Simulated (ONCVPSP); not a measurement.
# Cutoff test, Sm, ONCV

- Element: samarium (Sm)
- Generator: ONCVPSP 4.0.1
- Type: optimised norm-conserving Vanderbilt (ONCV)
- Functional: PBE
- Relativity: scalar-relativistic
- Frozen core: [Xe]
- Valence charge: 8
- Reference configuration: 4f5.5 5d0.5 6s2
- Partial waves: 6s: rc 3.75 bohr, ncon 4, nbas 8, qcut 2.1 1/bohr, 2 projectors, debl 3.2 Ha; p scattering state at 0.17 Ha: rc 4.05 bohr, ncon 4, nbas 7, qcut 2.3 1/bohr, 2 projectors, debl 3.8 Ha; 5d: rc 2.80 bohr, ncon 4, nbas 9, qcut 6.4 1/bohr, 2 projectors, debl 1.2 Ha; 4f: rc 1.55 bohr, ncon 4, nbas 9, qcut 11.4 1/bohr, 2 projectors, debl 1.1 Ha
- Local potential: polynomial inside 1.00 bohr (lpopt 1, dvloc0 -1 Ha)
- Core correction: none

In the p channel the program set the typed energies aside and used 0.050, 3.850 Ha.

For each optimised wave give the share of its norm inside rc, the residual kinetic energy above qcut (Ha) and the cutoffs (Ha) for errors of 10, 1, 0.1 and 0.01 mHa per electron.

| wave | norm inside rc | residual KE | 10 mHa | 1 mHa | 0.1 mHa | 0.01 mHa |
| --- | --- | --- | --- | --- | --- | --- |
| 6s | 0.426 | 8.8e-05 | 0.9 | 1.6 | 2.5 | 9.0 |
| s projector 2 | 0.174 | 3.4e-01 | 14.5 | 17.2 | 22.6 | 32.7 |
| p projector 1 | 0.097 | 1.3e-06 | 0.3 | 1.1 | 1.8 | 2.4 |
| p projector 2 | 0.178 | 4.8e-01 | 11.6 | 14.6 | 20.7 | 33.1 |
| 5d | 0.519 | 4.5e-10 | 5.5 | 8.1 | 10.6 | 12.9 |
| d projector 2 | 0.157 | 1.0e-09 | 6.4 | 8.7 | 10.9 | 12.9 |
| 4f | 0.873 | 9.7e-06 | 47.5 | 54.2 | 59.2 | 65.7 |
| f projector 2 | 0.086 | 7.7e-06 | 44.8 | 52.9 | 59.0 | 64.6 |

The occupied waves need 54 Ha and 59 Ha for 1 and 0.1 mHa. Note: ghosts flagged at negative energy: s at -130.9 eV, p at -108.6 eV (a further GHOST(-) flag falls on a real empty level of the atom); GHOST(+) flagged for p at 105.5 eV. A true bound ghost makes a file unfit for plane-wave use. Tests left out (the all-electron energies of this program are off by 10 to 40 meV for near-neutral 4f atoms).

Cost: the ONCVPSP run behind this took 6.1 s (wall time) on one thread (processor not recorded).
